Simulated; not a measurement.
Molecular dynamics of BClFH3O

Input:

```yaml
crystal:
  periodic: [false, false, false]
  atoms:
    - { symbol: B, position_ang: [-0.021483, 0.231013, 0.075614] }
    - { symbol: F, position_ang: [0.195044, -0.007171, 1.676503] }
    - { symbol: Cl, position_ang: [1.370129, -0.44234, -0.811102] }
    - { symbol: O, position_ang: [-1.302687, -0.018306, -0.287143] }
    - { symbol: H, position_ang: [-1.385968, -0.756656, -0.89797] }
    - { symbol: H, position_ang: [0.150845, 1.540054, 0.315478] }
    - { symbol: H, position_ang: [0.221222, 1.070309, 1.25132] }
basis:
  gaussian: { orbitals: def2-SVP }
hamiltonian:
  xc: pbe0
  dispersion: d4
md:
  timestep: 0.5
  n_steps: 200
  ensemble: nve
  temperature: 100.0
  initial_velocities: maxwell_boltzmann
  seed: 9703
```

Launched with:

```bash
$ dft run input.yaml --threads 1 --pin off --max-ram 2048MiB --backend cpu --events-out ev --progress --plain --runs-dir out
```

It starts at the highest image of a converged band. Of that band: The profile has 2 maxima (images 2, 6) with wells between them (image 3): this band takes more than one step, which may be the mechanism or a detour left from its start path. A structure lower than the first end lies on the path between it and the top, so the climb from that side starts below the end, which may itself be a saddle point or a shallow side well. Neighbouring images differ by up to 1.6 eV, so the band resolves the path poorly. A vibrational analysis at the climbing image gives one clearly imaginary mode, 1145i cm⁻¹: a first-order saddle point.

Output, in part (step lines, the closing report, with atoms numbered from 0):

```
md step     0: t =     0.00 fs  T =   100.0 K  F+E_penalty+E_count = -17995.33536908 eV  E_kin = 0.064630 eV  conserved = -17995.27073909 eV  (25 SCF iters)
md step     1: t =     0.50 fs  T =    98.7 K  F+E_penalty+E_count = -17995.33452596 eV  E_kin = 0.063795 eV  conserved = -17995.27073116 eV  (23 SCF iters)
md step     2: t =     1.00 fs  T =    95.0 K  F+E_penalty+E_count = -17995.33211548 eV  E_kin = 0.061404 eV  conserved = -17995.27071175 eV  (23 SCF iters)
md step     3: t =     1.50 fs  T =    89.4 K  F+E_penalty+E_count = -17995.32843966 eV  E_kin = 0.057755 eV  conserved = -17995.27068417 eV  (23 SCF iters)
md step     4: t =     2.00 fs  T =    82.4 K  F+E_penalty+E_count = -17995.32393015 eV  E_kin = 0.053277 eV  conserved = -17995.27065294 eV  (24 SCF iters)
md step     5: t =     2.50 fs  T =    75.0 K  F+E_penalty+E_count = -17995.31907921 eV  E_kin = 0.048457 eV  conserved = -17995.27062238 eV  (24 SCF iters)
md step     6: t =     3.00 fs  T =    67.7 K  F+E_penalty+E_count = -17995.31437047 eV  E_kin = 0.043774 eV  conserved = -17995.27059620 eV  (23 SCF iters)
md step     7: t =     3.50 fs  T =    61.3 K  F+E_penalty+E_count = -17995.31021982 eV  E_kin = 0.039643 eV  conserved = -17995.27057696 eV  (23 SCF iters)
[... lines left out ...]
Total energy: -17996.03304033 eV, -661.3420160826 hartree
Atom 0 at    -0.256501     0.309728    -1.306219 Å, force     0.094546    -0.466977     0.107763 eV/Å
Atom 1 at     0.403722    -0.190543     2.789275 Å, force    -0.485661     0.989574    -0.069777 eV/Å
Atom 2 at     1.349961    -0.369920    -0.865418 Å, force    -0.582167     0.196603     0.094786 eV/Å
Atom 3 at    -1.359160     0.135298    -0.552959 Å, force     0.641822     0.002891    -0.058342 eV/Å
Atom 4 at    -1.193710    -0.336113     0.277425 Å, force     0.031615     0.151541    -0.061969 eV/Å
Atom 5 at    -0.321197     0.862245    -2.370156 Å, force    -0.127491     0.134880     0.064544 eV/Å
Atom 6 at     0.693916    -1.045391     2.736784 Å, force     0.427335    -1.008513    -0.077006 eV/Å
Dipole moment:     0.000558    -0.431366     0.251426 e Å
```

The steps, from the saved trajectory:

| time (fs) | T (K) | potential energy less start (eV) | conserved less start (meV/atom) |
| --- | --- | --- | --- |
| 0 | 100 | 0.000 | 0.00 |
| 3 | 68 | 0.021 | 0.02 |
| 6 | 52 | 0.031 | 0.02 |
| 9 | 71 | 0.019 | 0.02 |
| 12 | 146 | -0.030 | 0.03 |
| 15 | 277 | -0.115 | -0.03 |
| 18 | 411 | -0.201 | 0.01 |
| 21 | 589 | -0.316 | 0.03 |
| 24 | 866 | -0.496 | -0.13 |
| 27 | 1013 | -0.590 | -0.06 |
| 30 | 1012 | -0.589 | 0.06 |
| 33 | 1087 | -0.639 | -0.11 |
| 36 | 1102 | -0.649 | -0.14 |
| 39 | 1071 | -0.627 | 0.04 |
| 42 | 1105 | -0.649 | 0.07 |
| 45 | 1119 | -0.659 | -0.07 |
| 48 | 1118 | -0.658 | -0.08 |
| 51 | 1109 | -0.652 | 0.06 |
| 54 | 1102 | -0.647 | 0.05 |
| 57 | 1139 | -0.672 | -0.15 |
| 60 | 1088 | -0.639 | -0.14 |
| 63 | 989 | -0.574 | 0.07 |
| 66 | 998 | -0.580 | 0.05 |
| 69 | 1048 | -0.613 | -0.09 |
| 72 | 1077 | -0.632 | -0.07 |
| 75 | 1072 | -0.627 | 0.07 |
| 78 | 1057 | -0.618 | 0.05 |
| 81 | 1103 | -0.649 | -0.15 |
| 84 | 1095 | -0.644 | -0.12 |
| 87 | 1038 | -0.606 | 0.07 |
| 90 | 1056 | -0.617 | 0.02 |
| 93 | 1088 | -0.639 | -0.11 |
| 96 | 1103 | -0.649 | -0.04 |
| 99 | 1123 | -0.661 | 0.09 |

All steps were run. The conserved energy stayed within 0.16 meV per atom of its start (net change -0.12 meV per atom), so the integration is sound. The kinetic energy rose, since the run started high on the potential surface and went downhill. It ends in pieces (BClH2O + FH), so much of that is their flight and rotation, not heat. A run of 0.1 ps of so small a system gives no equilibrium averages. The orbitals stay closed-shell, which can raise the energy where a bond breaks towards radicals; this wasn't checked here.

Between its relaxed ends the band would form B1–H6, F2–H7 and break B1–F2, H6–H7. These pairs go: B1–H6 1.34 → 1.20 Å, F2–H7 1.16 → 0.90 Å, B1–F2 1.63 → 4.18 Å, H6–H7 1.05 → 5.55 Å. In the last frame they stand as after the step (other bonds may differ from the relaxed reactants and products). It ends as BClH2O + FH. Pairs count as bonded within 1.25 times the sum of covalent radii (0.12 Å more for H–H).

Last frame:

```xyz
7
Properties=species:S:1:pos:R:3
B -0.257 0.310 -1.306
F 0.404 -0.191 2.789
Cl 1.350 -0.370 -0.865
O -1.359 0.135 -0.553
H -1.194 -0.336 0.277
H -0.321 0.862 -2.370
H 0.694 -1.045 2.737
```

Time of the run: 7.8 min on 1 thread of Arm Neoverse V1 (shared host), peak memory 0.16 GiB.
